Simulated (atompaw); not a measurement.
V (Z = 23) PAW (atompaw): all-electron and pseudo phase curves

- Element: V (Z = 23)
- Generator: atompaw 4.2.0.5
- Type: PAW
- Functional: PBEsol
- Relativity: scalar-relativistic
- Frozen core: [Ne] 3s2
- Valence charge: 11
- Reference configuration: 3p6 3d2 4s0 4p0 (charge +3)
- Partial waves: 4s (bound, empty): rc 2.45 bohr; 4s channel at 0.05 Ry: rc 2.45 bohr; 3p (bound): rc 1.70 bohr; 4p (bound, empty): rc 1.95 bohr; 3d (bound): rc 2.00 bohr; 3d channel at -2.25 Ry: rc 2.00 bohr
- Local potential: troulliermartins scheme with l = 3 at 0 Ry, radius 1.60 bohr
- Core correction: smooth core density matched at 1.90 bohr
- Augmentation charge: gaussian compensation charge, radius 2.15 bohr; PAW radius 2.45 bohr; waves and projectors: custom polynom2 7 10 vanderbiltortho

The phase is arctan(r·u′/u) with u = r·R(r), unwrapped; energies in Ry, scanned from -8 to 5 Ry. A pole is an energy at which the radial function vanishes at the test radius. The pseudo phase is shifted by a multiple of π to meet the all-electron one at the reference energy, and phase errors are pseudo minus all-electron; the curves can meet again beyond the range given. Levels narrower than the energy grid can be missing from the lists of poles.

Q: For each channel, where are the poles, and over which energies does the pseudopotential scatter like the atom?

A:

```json
{"channel": "s", "radius (bohr)": "2.45", "reference energy (Ry)": "-2.02", "poles, all-electron": "-7.58, 0.45", "poles, pseudo": "-6.36, 0.45", "unbroken range about the reference energy with phases within 0.05 rad": "-6.3 to 3.5", "phase error 1 Ry above the reference energy (rad)": "-0.000"}
{"channel": "p", "radius (bohr)": "2.45", "reference energy (Ry)": "-1.58", "poles, all-electron": "-5.62, 1.44", "poles, pseudo": "-5.62, 1.34", "unbroken range about the reference energy with phases within 0.05 rad": "below 3.3", "phase error 1 Ry above the reference energy (rad)": "-0.003"}
{"channel": "d", "radius (bohr)": "2.45", "reference energy (Ry)": "-2.71", "poles, all-electron": "-2.53, 2.89", "poles, pseudo": "-2.53, 3.05", "unbroken range about the reference energy with phases within 0.05 rad": "the whole range", "phase error 1 Ry above the reference energy (rad)": "+0.000"}
```

Note: ghost state, extra bound levels that the all-electron valence spectrum of the same l lacks: s at -87.0 eV. A true bound ghost makes a file unfit for plane-wave use.

Phases in the d channel:

| E (Ry) | all-electron | pseudo |
| --- | --- | --- |
| -8.00 | 1.407 | 1.407 |
| -7.52 | 1.400 | 1.400 |
| -7.04 | 1.392 | 1.392 |
| -6.56 | 1.383 | 1.383 |
| -6.08 | 1.372 | 1.372 |
| -5.60 | 1.359 | 1.359 |
| -5.12 | 1.342 | 1.342 |
| -4.64 | 1.320 | 1.320 |
| -4.16 | 1.288 | 1.289 |
| -3.68 | 1.233 | 1.233 |
| -3.20 | 1.077 | 1.077 |
| -2.72 | -1.169 | -1.169 |
| -2.24 | -1.736 | -1.736 |
| -1.76 | -1.861 | -1.861 |
| -1.28 | -1.981 | -1.981 |
| -0.80 | -2.176 | -2.175 |
| -0.32 | -2.626 | -2.618 |
| 0.16 | -3.561 | -3.542 |
| 0.64 | -4.186 | -4.172 |
| 1.12 | -4.434 | -4.423 |
| 1.60 | -4.556 | -4.546 |
| 2.08 | -4.630 | -4.620 |
| 2.56 | -4.683 | -4.672 |
| 3.04 | -4.724 | -4.712 |
| 3.52 | -4.762 | -4.746 |
| 4.00 | -4.799 | -4.778 |
| 4.48 | -4.840 | -4.810 |
| 4.96 | -4.891 | -4.846 |

Time and hardware: the atompaw run behind this took 1.3 s on one thread (processor not recorded).
